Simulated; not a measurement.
The cobalt ion Co3+, configuration [Ar] 3d6. All-electron calculation, Dirac Kohn-Sham, PBE, spin-unpolarised, spherical densities, finite nucleus; open shells fill j = l - 1/2 first; Fermi nuclear charge, rms radius 3.7875 fm. Program: a radial shooting solver on a logarithmic mesh with Libxc functionals.

Unscreened Slater integrals over Kohn-Sham orbitals (hartree). Large and small components are both included.

integral,value
"F0(3d5/2,3d5/2)",0.97969
"F2(3d5/2,3d5/2)",0.45648
"F4(3d5/2,3d5/2)",0.28460
"F0(3d5/2,3d3/2)",0.98171
"F2(3d5/2,3d3/2)",0.45737
"G2(3d5/2,3d3/2)",0.45696
"G4(3d5/2,3d3/2)",0.28491
"F0(3d5/2,3p3/2)",1.0409
"F2(3d5/2,3p3/2)",0.49435
"G1(3d5/2,3p3/2)",0.61100
"G3(3d5/2,3p3/2)",0.37165
"F0(3d5/2,3p1/2)",1.0464
"G3(3d5/2,3p1/2)",0.37347
"F0(3d3/2,3d3/2)",0.98375
"F2(3d3/2,3d3/2)",0.45827
"F0(3d3/2,3p3/2)",1.0432
"F2(3d3/2,3p3/2)",0.49538
"G1(3d3/2,3p3/2)",0.61191
"G3(3d3/2,3p3/2)",0.37225
"F0(3d3/2,3p1/2)",1.0487
"G1(3d3/2,3p1/2)",0.61605
"F0(3p3/2,3p3/2)",1.1178
"F2(3p3/2,3p3/2)",0.55972
"F0(3p3/2,3p1/2)",1.1241
"G2(3p3/2,3p1/2)",0.56233
"F0(3p1/2,3p1/2)",1.1306

Run time: the calculation behind this took 0.11 s on one thread (processor not recorded).
